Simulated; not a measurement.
The gradient vanishes at this geometry of H3O2Si2 (charge -1) (point group C1).

```xyz
7

O      2.1838    -0.1628    -0.0235
O     -0.2076     0.2662     1.0532
Si    -1.0859    -0.2932    -0.3187
Si     0.9271    -0.9866     0.7835
H      1.8837     0.6845    -0.3699
H     -1.1676     0.9071    -1.2493
H     -2.5334    -0.4152     0.1249
```
Charge -1, spin multiplicity 1.

Task: A frequency calculation with PBE0-D3(BJ)/def2-TZVPD, restricted as run follows. What does it show?

Result: Minimum. Harmonic wavenumbers (cm⁻¹): 147, 240, 269, 350, 410, 569, 710, 731, 752, 826, 878, 953 (the lowest ones). The finite-difference Hessian keeps the D3 coordination weights fixed. Another start of this set ends 27.5 kcal/mol lower at this level (O1[SiH-]O[SiH2]1; Cs).
